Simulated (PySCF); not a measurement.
Isomers of C8H7Br, mass 181.973 u with the commonest isotopes. Method used: PBE0-D3(BJ)/def2-SVP geometry optimisation, gas phase (PySCF 2.14.0). One conformer each, none proved a minimum here; rigid rotors.

Question: Order these by radius of gyration √(Σ m r²/M), smallest first.
A. `BrC1=C[C@H]2C=C[C@@H]1C=C2`
B. `C=C1C=CC=C(Br)C=C1`
C. `Br[C@]12[C@H]3[C@@H]4C5[C@H]3[C@H]1[C@@H]5[C@@H]42`

Answer: C (1.950 Å), A (2.075 Å), B (2.416 Å).

Question: Order these by dipole moment, smallest first.
A. `C=C1C=CC=C(Br)C=C1`
B. `Br[C@]12[C@H]3[C@@H]4C5[C@H]3[C@H]1[C@@H]5[C@@H]42`
C. `BrC1=C[C@H]2C=C[C@@H]1C=C2`

Answer: A (1.08 D), C (1.57 D), B (2.14 D).

Question: Order these by out-of-plane moment Σ m c² = (Ia + Ib − Ic)/2, largest first.
A. `C1[C@H]2C(=C[C@H](C=C2)C=1)Br`
B. `C=C1C=CC=C(C=C1)Br`
C. `Br[C@]12[C@H]3[C@H]4[C@@H]2[C@H]2[C@@H]1[C@@H]3C24`

Answer: A (87.85 u·Å²), C (74.84 u·Å²), B (0.00 u·Å²).

```json
{"SMILES": "Br[C@]12[C@H]3[C@@H]4C5[C@H]3[C@H]1[C@@H]5[C@@H]42", "point group": "C3v", "Ia (u·Å²)": "149.70", "Ib (u·Å²)": "617.08", "Ic (u·Å²)": "617.09", "κ": "-1.00", "μa (D)": "2.14", "μb (D)": "0.00", "μc (D)": "0.00"}
{"SMILES": "C=C1C=CC=C(Br)C=C1", "point group": "Cs", "Ia (u·Å²)": "153.12", "Ib (u·Å²)": "909.42", "Ic (u·Å²)": "1062.53", "κ": "-0.94", "μa (D)": "1.03", "μb (D)": "0.33", "μc (D)": "0.00"}
{"SMILES": "BrC1=C[C@H]2C=C[C@@H]1C=C2", "point group": "Cs", "Ia (u·Å²)": "178.91", "Ib (u·Å²)": "692.58", "Ic (u·Å²)": "695.80", "κ": "-1.00", "μa (D)": "1.57", "μb (D)": "0.09", "μc (D)": "0.00"}
```

Timing: 3 timed runs behind this (PBE0-D3(BJ)/def2-SVP geometry optimisation; inputs of 16 atoms) took 46 s to 2.5 min of wall time each, on one thread of AMD EPYC 9R45 (where recorded). Some hosts were shared with other jobs, which can slow a run.
